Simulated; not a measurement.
The gradient vanishes at this geometry of [InBr2]+.

```xyz
3

In     0.0007    -0.0004    -0.0006
Br    -0.1672     1.8546    -1.4264
Br     0.1665    -1.8541     1.4270
```
Charge +1, spin multiplicity 1.

Task: Minimum or saddle, according to PBE0/def2-TZVP with def2 ECPs, unrestricted?

Result: Minimum. Modes (cm⁻¹): 67, 67, 234, 372. No other multiplicity that converged ends lower. At this point <S²> = 0.00. Spin–orbit coupling is left out, which matters for heavy atoms.
